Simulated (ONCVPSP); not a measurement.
# Before and after: ONCV potential for U

```
Element                 : uranium
Generator               : ONCVPSP 4.0.1
Type                    : optimised norm-conserving Vanderbilt (ONCV)
Functional              : PBE
Relativity              : scalar-relativistic
Frozen core             : [Xe] 4f14 5d10
Valence charge          : 14
Reference configuration : 5f2 6s2 6p6 6d2 7s2
Partial waves           : 6s+7s: rc 2.65 bohr, ncon 4, nbas 7, qcut 5.1 1/bohr, 2 projectors; 6p: rc 2.80 bohr, ncon 4, nbas 8, qcut 6.2 1/bohr, 3 projectors, debl 3.2 Ha; 6d: rc 3.60 bohr, ncon 4, nbas 8, qcut 4.5 1/bohr, 2 projectors, debl 3.2 Ha; 5f: rc 1.50 bohr, ncon 4, nbas 8, qcut 9.4 1/bohr, 2 projectors, debl 2 Ha
Local potential         : polynomial inside 1.40 bohr (lpopt 5, dvloc0 3 Ha)
Core correction         : Teter function, fcfact 6, rcfact 1.35
```

Change: d: qcut 3.2.

Cutoffs: the cutoffs (Ha) at which the residual kinetic energy of the hardest occupied pseudo-wave falls to 1 and 0.1 mHa per electron; they do not see the model core or the augmentation charge, which bear on the density cutoff. Errors are all-electron minus pseudo energies relative to the spin-unpolarised reference configuration.

Question: Predict the effect on cutoff, ghosts and configuration errors.

Answer: The potential gets neither clearly harder nor softer (40 Ha and 59 Ha → 40 Ha and 59 Ha); both files keep a bound ghost (s); the number of tests with a reliable result goes from 4 to 3; of the 3 tests that both files solve, the error grows in 2 and shrinks in 1 by more than 15 % and 0.3 meV (median size 44.9 → 77.0 meV).

| quantity | base | changed |
| --- | --- | --- |
| cutoff, loose | 40 Ha | 40 Ha |
| cutoff, tight | 59 Ha | 59 Ha |
| loose cutoff by channel | s 8.2 Ha, p 8.8 Ha, d 5.2 Ha, f 40 Ha | s 8.2 Ha, p 8.8 Ha, d 4.2 Ha, f 40 Ha |
| bound ghosts | s | s |
| GHOST(+) flags under 300 eV | p at 204.3 eV | p at 204.3 eV, d at 216.6 eV |
| tests with a reliable result | 4 of 4 | 3 of 4 |
| error for 5f3 6s2 6p6 6d1 7s1, meV [ΔE 4.55 eV] | -64 | -102 |
| error for 5f3 6s2 6p6 6d1 7s0, meV [ΔE 16.60 eV] | -45 | -77 |
| error for 5f3 6s1 6p6 6d1 7s2, meV [ΔE 50.66 eV] | -32 | -26 |
| s: phases at 2.69 bohr within 0.05 rad from the reference energy up to (Ha; the scan ends near 5) | 3.7 | 3.7 |
| p: phases at 2.84 bohr within 0.05 rad from the reference energy up to (Ha; the scan ends near 5) | to the end of the scan | to the end of the scan |
| d: phases at 3.65 bohr within 0.05 rad from the reference energy up to (Ha; the scan ends near 5) | 0.7 | 0.6 |
| f: phases at 1.52 bohr within 0.05 rad from the reference energy up to (Ha; the scan ends near 5) | to the end of the scan | to the end of the scan |
| rms error of d²Exc/dni dnj with the model core, mHa | 1.69 | 1.69 |

 A true bound ghost makes a file unfit for plane-wave use even where its test errors are small: the radial tests pick states by their node count and pass the ghost by.

The phases are scanned on a grid, which can step over a narrow ghost, so a range of agreement may be shorter than given.

Run times: of two timed runs behind this, the shorter took 7.4 s of wall time and the longer 7.6 s, on one thread (processor not recorded).
